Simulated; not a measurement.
Input (CCSD(T)/def2-QZVPPD):
A basis named .json is the Basis Set Exchange file of that set.

Input:
```yaml
crystal:
  periodic: [false, false, false]
  atoms:
    - {symbol: Mg, position_ang: [-0.00000000, -0.00000000, -0.75643864]}
    - {symbol: O, position_ang: [0.00000000, 0.00000000, 1.13465797]}
basis:
  gaussian:
    orbitals: def2-QZVPPD.json
total_charge: -1
magnetization: {spin_polarized: true, initial_magnetization: 1}
correlation: {method: ccsd_t, electrons: outside_noble_gas}
```

End of the output:

```
determinant -7468.23193043 eV, -274.4524612938 hartree, with singles and doubles -7476.78952512 eV, -274.7669470981 hartree
determinant -7468.09056686 eV, -274.4472662787 hartree, with singles and doubles -7476.80572879 eV, -274.7675425720 hartree
mean field evaluation 1088: about -7468.0906 eV, gradient 5.0e-5 eV
6 core orbitals not correlated
reference -7468.09056686 eV, -274.4472662786 hartree; 5, 4 occupied and 118, 119 virtual orbitals, 813 factors
second order -9.25084910 eV of doubles, -0.00000000 eV of singles
coupled cluster: 0.87 GiB planned
cycle   1  -8.71518669 eV  change   -2.5e-5 eV  update   1.2e-4
cycle   2  -8.71510135 eV  change    8.5e-5 eV  update   9.3e-5
cycle   3  -8.71512334 eV  change   -2.2e-5 eV  update   2.9e-5
cycle   4  -8.71512637 eV  change   -3.0e-6 eV  update   1.4e-5
cycle   5  -8.71513329 eV  change   -6.9e-6 eV  update   8.6e-6
coupled cluster: 0.87 GiB planned
perturbative correction -0.66082830 eV, -0.0242849920 hartree
Total energy: -7477.46652845 eV, -274.7918265117 hartree
```

This state (charge -1, doublet) is run at the relaxed geometry of the species with charge 0 and multiplicity 3. The unrestricted Hartree–Fock reference used (-7468.09 eV, S² 0.84) is a saddle point with respect to orbital rotations, and its T1 diagnostic is large, 0.065. The total depends on this choice: the lowest Hartree–Fock solution found (-7469.51 eV, S² 1.13) has a still larger T1, 0.12, and gives a CCSD(T) energy of -7476.98 eV.
